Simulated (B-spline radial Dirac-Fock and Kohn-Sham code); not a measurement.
Form factor and incoherent scattering function of Os⁶⁶⁺

System: Os⁶⁶⁺, configuration 1s2 2s2 2p6.

These are calculated numbers from a radial finite-basis atomic code; the model is relativistic Hartree-Fock (Dirac-Fock) wave functions, averaged over the configuration. f₀ is the Fourier transform of the spherical electron density, S the Waller-Hartree incoherent function, and s = sin θ/λ.

```
s (Å⁻¹)      f₀      S
      0  10.000  0.000
   0.06   9.999  0.001
   0.07   9.998  0.002
   0.09   9.997  0.003
   0.11   9.996  0.005
   0.14   9.993  0.008
   0.17   9.990  0.011
   0.22   9.984  0.019
   0.27   9.976  0.028
   0.34   9.962  0.045
   0.42   9.942  0.068
   0.52   9.911  0.104
   0.65   9.861  0.162
   0.81   9.786  0.250
   1.01   9.669  0.384
   1.26   9.492  0.588
   1.56   9.236  0.879
   1.95   8.841  1.320
   2.42   8.292  1.920
   3.02   7.514  2.744
   3.76   6.511  3.763
   4.68   5.312  4.920
   5.83   4.036  6.091
```

f₀ starts at the number of electrons, 10, and has fallen to half at s ≈ 4.96 Å⁻¹. The sum of ⟨r²⟩ over the electrons is 0.04502 bohr².
